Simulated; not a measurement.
`C#C[O][In]([CH3])[F]` + silanol → `[CH3][In]([F])[O][SiH3]` + `C#CO`  (ligand exchange at the In–O bond)

Gas-phase electronic energies from the program, PBE0-D4/def2-TZVP geometries. CCSD(T)/CBS adds triple-zeta CCSD(T) − MP2 to the extrapolated MP2 energy (def2 sets, frozen cores). This one scheme is used for every species. DFT in def2-TZVPP. B3LYP here is the variant with VWN-RPA as its local correlation; programs differ in this. HSE06 is defined as in plane-wave codes. def2 core potentials past Kr. For In outer-core shells are correlated without core-valence functions, which leaves a few kJ/mol of doubt a bond. One conformer a species, not always the lowest.

```json
{"level": "revPBE-D4", "ΔE (kJ/mol)": "17.8", "difference from CCSD(T)/CBS": "10.7"}
{"level": "BLYP-D4", "ΔE (kJ/mol)": "17.7", "difference from CCSD(T)/CBS": "10.6"}
{"level": "r2SCAN-D4", "ΔE (kJ/mol)": "15.0", "difference from CCSD(T)/CBS": "7.9"}
{"level": "PBE0-D4", "ΔE (kJ/mol)": "12.8", "difference from CCSD(T)/CBS": "5.7"}
{"level": "B3LYP-D4", "ΔE (kJ/mol)": "14.2", "difference from CCSD(T)/CBS": "7.1"}
{"level": "r2SCANh-D4", "ΔE (kJ/mol)": "13.8", "difference from CCSD(T)/CBS": "6.7"}
{"level": "r2SCAN0-D4", "ΔE (kJ/mol)": "12.4", "difference from CCSD(T)/CBS": "5.3"}
{"level": "HSE06-D4", "ΔE (kJ/mol)": "13.0", "difference from CCSD(T)/CBS": "5.9"}
{"level": "BHLYP-D4", "ΔE (kJ/mol)": "10.2", "difference from CCSD(T)/CBS": "3.1"}
{"level": "CAM-B3LYP-D4", "ΔE (kJ/mol)": "10.9", "difference from CCSD(T)/CBS": "3.8"}
{"level": "ωB97X-V", "ΔE (kJ/mol)": "9.4", "difference from CCSD(T)/CBS": "2.3"}
{"level": "ωB97M-V", "ΔE (kJ/mol)": "8.9", "difference from CCSD(T)/CBS": "1.8"}
{"level": "B2PLYP", "ΔE (kJ/mol)": "12.4", "difference from CCSD(T)/CBS": "5.3"}
{"level": "PBE-QIDH", "ΔE (kJ/mol)": "10.2", "difference from CCSD(T)/CBS": "3.1"}
{"level": "PBE", "ΔE (kJ/mol)": "17.1", "difference from CCSD(T)/CBS": "10.0"}
{"level": "revPBE", "ΔE (kJ/mol)": "17.9", "difference from CCSD(T)/CBS": "10.8"}
{"level": "r2SCAN", "ΔE (kJ/mol)": "15.3", "difference from CCSD(T)/CBS": "8.2"}
{"level": "PBE0", "ΔE (kJ/mol)": "13.4", "difference from CCSD(T)/CBS": "6.3"}
{"level": "B3LYP", "ΔE (kJ/mol)": "15.2", "difference from CCSD(T)/CBS": "8.1"}
{"level": "r2SCANh", "ΔE (kJ/mol)": "14.1", "difference from CCSD(T)/CBS": "7.0"}
{"level": "r2SCAN0", "ΔE (kJ/mol)": "12.7", "difference from CCSD(T)/CBS": "5.6"}
{"level": "HSE06", "ΔE (kJ/mol)": "13.7", "difference from CCSD(T)/CBS": "6.6"}
{"level": "BHLYP", "ΔE (kJ/mol)": "12.2", "difference from CCSD(T)/CBS": "5.1"}
{"level": "CAM-B3LYP", "ΔE (kJ/mol)": "11.7", "difference from CCSD(T)/CBS": "4.6"}
{"level": "LC-ωPBE", "ΔE (kJ/mol)": "8.9", "difference from CCSD(T)/CBS": "1.8"}
{"level": "RPA@PBE/def2-TZVPP", "ΔE (kJ/mol)": "6.1", "difference from CCSD(T)/CBS": "-1.0"}
{"level": "HF/def2-SVP", "ΔE (kJ/mol)": "6.0", "difference from CCSD(T)/CBS": "-1.1"}
{"level": "MP2/def2-SVP", "ΔE (kJ/mol)": "5.0", "difference from CCSD(T)/CBS": "-2.1"}
{"level": "CCSD(T)/def2-SVP", "ΔE (kJ/mol)": "3.3", "difference from CCSD(T)/CBS": "-3.8"}
{"level": "HF/def2-TZVPP", "ΔE (kJ/mol)": "10.2", "difference from CCSD(T)/CBS": "3.1"}
{"level": "MP2/def2-TZVPP", "ΔE (kJ/mol)": "9.4", "difference from CCSD(T)/CBS": "2.3"}
{"level": "SCS-MP2/def2-TZVPP", "ΔE (kJ/mol)": "8.3", "difference from CCSD(T)/CBS": "1.2"}
{"level": "CCSD/def2-TZVPP", "ΔE (kJ/mol)": "7.4", "difference from CCSD(T)/CBS": "0.3"}
{"level": "CCSD(T)/def2-TZVPP", "ΔE (kJ/mol)": "8.1", "difference from CCSD(T)/CBS": "1.0"}
{"level": "HF/def2-QZVPP", "ΔE (kJ/mol)": "10.0", "difference from CCSD(T)/CBS": "2.9"}
{"level": "MP2/def2-QZVPP", "ΔE (kJ/mol)": "8.7", "difference from CCSD(T)/CBS": "1.6"}
{"level": "SCS-MP2/def2-QZVPP", "ΔE (kJ/mol)": "7.7", "difference from CCSD(T)/CBS": "0.6"}
{"level": "HF/CBS(def2)", "ΔE (kJ/mol)": "10.0", "difference from CCSD(T)/CBS": "2.9"}
{"level": "MP2/CBS(def2)", "ΔE (kJ/mol)": "8.4", "difference from CCSD(T)/CBS": "1.3"}
{"level": "CCSD/CBS(def2)", "ΔE (kJ/mol)": "6.4", "difference from CCSD(T)/CBS": "-0.7"}
{"level": "CCSD(T)/CBS", "ΔE (kJ/mol)": "7.1", "difference from CCSD(T)/CBS": "0"}
```

Largest T1 diagnostic among the species: 0.016.

At CCSD(T), def2-SVP lies −3.8 kJ/mol from the extrapolated value and def2-TZVPP +1.0 kJ/mol. From PBE to PBE0 (25 % exact exchange), in def2-TZVPP and without D4, ΔE moves by −3.6 kJ/mol.

CCSD(T)/CBS has its own doubt, a few kJ/mol and more with outer-core shells, so smaller differences from it don't rank the levels.

Wall-clock times of runs on species here (5 to 11 atoms): revPBE-D4/def2-TZVPP single point (4 runs), 0.4 to 6 s each on 2 to 4 threads; BHLYP-D4/def2-TZVPP single point (4 runs), 0.55 to 12 s each on 2 to 4 threads; r2SCAN0-D4/def2-TZVPP single point (4 runs), 1 to 15 s each on 2 to 4 threads; CCSD(T)/def2-TZVPP single point (4 runs), 2.7 s to 7.7 min each on 2 to 4 threads, plus one NVIDIA H100 GPU for one of the runs; CCSD(T)/def2-SVP single point (4 runs), 0.3 to 28 s each on 2 to 4 threads; PBE0-D4/def2-TZVP vibrational analysis (4 runs), 10 s to 3.6 min each on 2 to 4 threads, plus one NVIDIA H100 GPU for one of the runs. They ran on Arm Neoverse V1 or Arm Neoverse V2 (where recorded). Some hosts and some GPUs were shared, and the program was a development build.
